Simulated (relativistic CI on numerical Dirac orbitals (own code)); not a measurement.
One change at a time: Rg20+

Base calculation: Dirac-Coulomb-Breit CI, orbitals from a KLI potential per configuration, model QED, unscaled Slater integrals.

CI space (outside the closed core [Xe] 4f14 5d10 6p6): 5f⁵6s², 5f⁷, 5f⁶6s, 5f⁶7s, 5f⁴6s²7s, 5f⁵6s7s, 5f³6s²7s². Levels of other configurations are missing.

Variants: (1) P86 correlation estimate; (2) QED terms removed; (3) one mean potential for all configurations. Shifts of the energy above 5f⁵6s² ⁴G°5/2, in cm⁻¹, for the lowest level and the first level of each name with at least 55 % of one term (blank where a level changes its place among those of its configuration and J or its character, or is not in the variant):

```tsv
Level	Base	Δ(1)	Δ(2)	Δ(3)
5f⁵6s² ⁴G°5/2	0.0	0.0	0.0	0.0
5f⁵6s² ²P°1/2	110110.0	+0.1	-354.0	+536.2
5f⁵6s² ⁴M°17/2	114710.0	+0.1	-374.3	+579.9
5f⁵6s² ⁴P°1/2	164003.3	0.0	-401.6	+453.4
```

At this charge energies of transitions that change n are usually good to better than 1 %, and those within a shell (Δn = 0) to a few per cent. Terms inside the open d or f shell come out 10 to 20 % too wide with unscaled integrals.

Ionisation energy from the two ground configurations alone: base 521.345 eV; P86 correlation estimate 523.416 eV; QED terms removed 521.201 eV.

LS names give the leading component of a level, which can be under half, so a name can repeat, a term be missing and a line seem to break the LS rules.

Run times: 4 timed runs behind this took 1.7 to 2.5 s of wall time each, on one thread (processor not recorded).
